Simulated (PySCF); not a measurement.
Metal–ligand bonds in Hf(F)3–Y. Isolated molecules, 0 K electronic values unless said otherwise. One relaxed conformer stands for each flexible species; it need not be the lowest. Multiplicities are imposed; where one is given, others were not computed. Strings in code marks are SMILES.

The HOMO from two functionals at the same geometries (PBE-D3(BJ)/def2-SVP), both in PySCF: PBE-D3(BJ)/def2-TZVP and B3LYP-D3(BJ)/def2-TZVP. B3LYP has the VWN-RPA correlation part, as in Gaussian. 

```json
[
 {"species": "Y = F", "PBE-D3(BJ)/def2-TZVP (eV)": "-10.09"},
 {"species": "Y = Br ([Hf(F)3(Br)])", "PBE-D3(BJ)/def2-TZVP (eV)": "-7.99"},
 {"species": "Y = NH2 ([Hf(F)3(NH2)])", "PBE-D3(BJ)/def2-TZVP (eV)": "-6.68"},
 {"species": "Y = CH3", "PBE-D3(BJ)/def2-TZVP (eV)": "-7.23"},
 {"species": "Y = OCH3 ([Hf(F)3(OCH3)])", "PBE-D3(BJ)/def2-TZVP (eV)": "-7.51"},
 {"species": "Y = N(CH3)2 ([Hf(F)3(N(CH3)2)])", "PBE-D3(BJ)/def2-TZVP (eV)": "-5.73"}
]
```

**Question.** What does B3LYP-D3(BJ)/def2-TZVP give for each?

**Answer.** 
- Y = F: -11.85
- Y = Br ([Hf(F)3(Br)]): -9.05
- Y = NH2 ([Hf(F)3(NH2)]): -7.90
- Y = CH3: -8.35
- Y = OCH3 ([Hf(F)3(OCH3)]): -8.86
- Y = N(CH3)2 ([Hf(F)3(N(CH3)2)]): -6.83
Over these rows, drawn at random from the members with no instability flagged (it was tested for open shells, ions and some series alone), PBE minus B3LYP-D3(BJ): mean +1.27 eV, from +1.06 eV to +1.76 eV.
